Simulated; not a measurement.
Total energies of CH$_{6}$AsOP, SMILES `C[AsH]OP`.

```xyz
10

C     1.572   -0.877   -0.364
As    0.635    0.814   -0.642
O    -0.791    0.401    0.405
P    -2.306    0.721   -0.154
H     2.621   -0.748   -0.639
H     1.129   -1.640   -1.004
H     1.500   -1.179    0.680
H     1.390    1.545    0.471
H    -2.810    1.443    0.968
H    -2.940   -0.481    0.279
```

Total charge 0; spin multiplicity 1. Correlated methods include outer-core shells of As, which these sets cover unevenly. Scalar relativity is left out up to krypton. All single points use the PBE0-D4/def2-TZVP geometry. It is one conformer, not always the lowest. Basis def2-TZVPP.

RPA on PBE orbitals: Hartree–Fock energy of these orbitals -2691.16158 Eh, correlation -1.37563 Eh (frozen core).

```
             functional  energy without D4 (Eh)  D4 term (kJ/mol)
            LDA (SPW92)             -2688.73994                 –
                 revPBE             -2693.94842             -63.7
                   BLYP             -2694.23688             -46.9
                 r2SCAN             -2694.13105              -5.2
                 B97M-V             -2693.70958                 –
                   PBE0             -2693.69530             -18.1
                  B3LYP             -2694.29881             -34.6
HSE06 (plane-wave form)             -2693.68398             -16.9
                  BHLYP             -2694.14686             -27.5
                LC-ωPBE             -2693.75719                 –
                ωB97X-V             -2693.93421                 –
                ωB97M-V             -2694.03022                 –
                 B2PLYP             -2693.64566                 –
               PBE-QIDH             -2693.27275                 –
```

Give the same for PBE, r2SCANh, r2SCAN0, CAM-B3LYP. (Best estimate.)

Computed: 
| functional | energy without D4 (Eh) | D4 term (kJ/mol) |
| --- | --- | --- |
| PBE | -2693.59405 | -21.4 |
| r2SCANh | -2694.11658 | -5.5 |
| r2SCAN0 | -2694.09638 | -6.2 |
| CAM-B3LYP | -2694.31297 | -18.5 |

B3LYP takes the VWN-RPA correlation (the form of Gaussian; ORCA's B3LYP/G). HSE06 is the plane-wave form, built on full-range PBE exchange. The double hybrids freeze the cores in their second-order part.

LC-ωPBE has ω = 0.4 bohr⁻¹.

Wall times of runs on this molecule (10 atoms): LC-wPBE/def2-TZVPP single point, 2.6 s; PBE0-D4/def2-TZVPP single point, 3.2 s; wB97X-V/def2-TZVPP single point, 8 s; wB97M-V/def2-TZVPP single point, 12 s; PBE0-D4/def2-TZVP relaxation, 1.7 min; PBE0-D4/def2-TZVP vibrational analysis, 2.3 min. They ran on 4 threads (processor not recorded). The program was a development build.
